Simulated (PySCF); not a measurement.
Ionisation energy of Np(68+) by level of theory

Np(68+) [Ar] 3d7 (4F) → Np(69+) [Ar] 3d6 (5D), as a difference of total energies. Calculation: PySCF 2.14, in an uncontracted even-tempered set (17 s from 21 bohr⁻², ratio 2.5; 13 p from 27 bohr⁻², ratio 2.5; 7 d from 27 bohr⁻², ratio 2.5; 4 f from 110 bohr⁻², ratio 2.7; 3 g from 160 bohr⁻², ratio 2.7); the spin-free X2C one-electron Hamiltonian (Gaussian nucleus). Correlated levels: outer shells: [Ne] frozen; virtual orbitals above 40 to 60 times the deepest correlated orbital energy dropped. The calculations carry no spin-orbit coupling.

```tsv
method	ionisation energy (eV)
UHF	8209.1
MP2 (outer shells)	8210.3
SCS-MP2 (outer shells)	8210.5
CCSD (outer shells)	8210.3
CCSD(T) (outer shells)	8210.3
```

Spin-orbit coupling is strong in these open shells (close to jj coupling). The scalar numbers leave it out and a first-order estimate fails, so it can dominate the gap to the real levels.

Breit and QED terms and the two-electron picture change are absent.

For comparison: 8130 ± 50 eV (theoretical estimate listed by NIST; NIST Atomic Spectra Database, ionization energies).
